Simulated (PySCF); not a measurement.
Species: C3H14N2OSi3.
SMILES with atom numbers: `[SiH3:1][O:2][SiH2:3][CH2:4][SiH:5]1[NH:6][CH2:7][CH2:8][NH:9]1`

Cartesian coordinates in Å at the PBE0-D3(BJ)/def2-SVP level; atoms count from 1:
```
atom  x, y, z in Å
Si1    2.218   -1.398   -0.601
O2     2.613    0.214   -0.581
Si3    2.215    1.675    0.092
C4     0.660    1.522    1.126
Si5   -0.843    1.099    0.096
N6    -2.022    0.128    0.918
C7    -2.579   -0.874    0.025
C8    -1.431   -1.289   -0.904
N9    -0.578   -0.127   -1.119
H10    3.488   -2.159   -0.390
H11    1.659   -1.809   -1.921
H12    1.281   -1.759    0.504
H13    1.996    2.659   -1.013
H14    3.363    2.149    0.923
H15    0.811    0.734    1.883
H16    0.498    2.477    1.656
H17   -1.322    2.386   -0.515
H18   -2.621    0.442    1.671
H19   -3.431   -0.490   -0.575
H20   -2.949   -1.749    0.587
H21   -0.857   -2.109   -0.430
H22   -1.824   -1.680   -1.855
H23   -0.336    0.079   -2.078
```

Probes without a nucleus sit at each ring's centroid and 1 Å off its mean plane on both sides; NICS is minus the shielding there, NICSzz its component along the normal. Level: GIAO HF/pcSseg-1 (PySCF, non-relativistic, gas phase) on the PBE0-D3(BJ)/def2-SVP geometry, one conformer.

Ring bond lengths (Å): Si5–N6 1.735, N6–C7 1.453, C7–C8 1.535, C8–N9 1.458, N9–Si5 1.746.

Question: Give the NICS values of each ring in ppm.

Answer: 
```
           ring                                                      type  NICS(0)  NICS(1), two faces  NICS(1)zz, two faces  rms pucker (Å)  centre to ring atoms, mean (Å)
Si5–N6–C7–C8–N9  5-membered ring with 2 N and Si; formal bonds all single     -7.1         -2.2 / -3.1           -2.8 / -2.0            0.14                            1.33
```

Question: What do they say, and how far can they be read as aromaticity?

Answer: 
- Si5–N6–C7–C8–N9: mean NICS(1)zz -2.4 ppm, near zero. Si5, C7, C8 have four or more neighbours, so the value isn't read as a sign of a π ring current.

Question: What is the mean of the two in-plane components of NICS at the second NICS(1) probe listed for ring Si5–N6–C7–C8–N9, 1 Å off the ring?

Answer: The isotropic value is a third of the trace: (3 × -3.1 − (-2.0))/2 = -3.7 ppm.

Question: Give the inner angles of the rings.

Answer: 
- Si5–N6–C7–C8–N9: Si5 92.3°, N6 110.8°, C7 105.8°, C8 108.1°, N9 111.6°; sum 528.6° against 540° for a flat convex ring.

Question: What are the shieldings of the ring atoms and their hydrogens in the same run (means over atoms taken as equivalent)?

Answer: 
| atoms | environment | σ isotropic (ppm) | principal values of the symmetric part, first atom (ppm) |
| --- | --- | --- | --- |
| Si5 | SiH silicon | 403.0 | 350.0, 417.4, 441.6 |
| N6 (×2) | silicon-bound nitrogen | 251.3 | 207.4, 248.4, 288.8 |
| C7 (×2) | sp3 carbon bound to nitrogen | 150.0 | 132.8, 148.3, 165.4 |
| H17 | Si–H hydrogen | 27.04 | 23.2, 24.8, 33.1 |
| H18 (×2) | N–H hydrogen | 31.49 | 22.1, 27.9, 44.4 |
| H19 (×2) | methylene hydrogen | 28.97 | 23.3, 26.6, 36.6 |
| H20 (×2) | methylene hydrogen | 28.83 | 24.2, 26.2, 36.2 |

Question: How do the values depend on the level or the medium?

Answer: 
| level | NICS(0), Si5–N6–C7–C8–N9 | mean NICS(1)zz, Si5–N6–C7–C8–N9 |
| --- | --- | --- |
| HF/pcSseg-1, gas | -7.1 | -2.4 |
| PBE0/pcSseg-1, gas | -7.2 | -2.8 |

The geometry is the same throughout.

On one thread, Arm Neoverse V1, on a shared host, this took 33 s of wall time. This is the whole shielding run at HF/pcSseg-1, SCF included.
